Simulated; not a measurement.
Am21+, configuration [Xe] 4f14 5d6.

Method: scalar-relativistic Kohn-Sham, LB94 model potential, spin-polarised, spherical densities, finite nucleus; open shells are filled with parallel spins first (spin-orbit coupling, left out, can overturn this in heavy ions); Fermi nuclear charge, rms radius 5.9048 fm; computed with a radial shooting solver on a logarithmic mesh with Libxc functionals.

Energy parts (eV):
| part | energy |
|---|---|
| kinetic | 981888.80 |
| electron-nucleus | -2059738.56 |
| Hartree | 268766.17 |
(The LB94 potential has no energy functional, so no total or exchange-correlation energy is given.)

Orbitals (lengths in bohr, moments of r in powers of bohr; r(90%) holds 90 % of the orbital's charge):
| orbital | occ. | eigenvalue (eV) | r(90%) | <1/r> |
|---|---|---|---|---|
| 1s up | 1 | -126271.1 | 0.0241 | 130.1 |
| 1s down | 1 | -126271.2 | 0.0241 | 130.1 |
| 2s up | 1 | -24325.24 | 0.0853 | 30.70 |
| 2s down | 1 | -24324.89 | 0.0853 | 30.71 |
| 2p up | 3 | -20081.60 | 0.0839 | 25.21 |
| 2p down | 3 | -20081.33 | 0.0839 | 25.21 |
| 3s up | 1 | -6574.295 | 0.207 | 11.29 |
| 3s down | 1 | -6573.844 | 0.207 | 11.29 |
| 3p up | 3 | -5404.975 | 0.218 | 9.757 |
| 3p down | 3 | -5404.543 | 0.218 | 9.756 |
| 3d up | 5 | -4436.902 | 0.205 | 9.022 |
| 3d down | 5 | -4436.132 | 0.205 | 9.021 |
| 4s up | 1 | -2057.855 | 0.433 | 4.939 |
| 4s down | 1 | -2056.880 | 0.434 | 4.937 |
| 4p up | 3 | -1676.193 | 0.472 | 4.316 |
| 4p down | 3 | -1675.501 | 0.472 | 4.313 |
| 4d up | 5 | -1307.906 | 0.499 | 3.910 |
| 4d down | 5 | -1307.381 | 0.499 | 3.907 |
| 4f up | 7 | -924.8189 | 0.506 | 3.588 |
| 4f down | 7 | -924.4413 | 0.506 | 3.586 |
| 5s up | 1 | -811.0647 | 0.853 | 2.333 |
| 5s down | 1 | -810.7549 | 0.851 | 2.343 |
| 5p up | 3 | -683.3602 | 0.948 | 2.038 |
| 5p down | 3 | -682.1096 | 0.945 | 2.049 |
| 5d up | 5 | -551.0527 | 1.06 | 1.786 |
| 5d down | 1 | -549.0630 | 1.06 | 1.796 |

The highest occupied level is 5d down at -549.06 eV. Summed over all electrons, <r^2> = 12.05 bohr^2, which gives a Langevin (diamagnetic) susceptibility term of -9.54 x 10^-6 cm^3/mol.

Time and hardware: the run behind this took 0.33 s on one thread (processor not recorded).
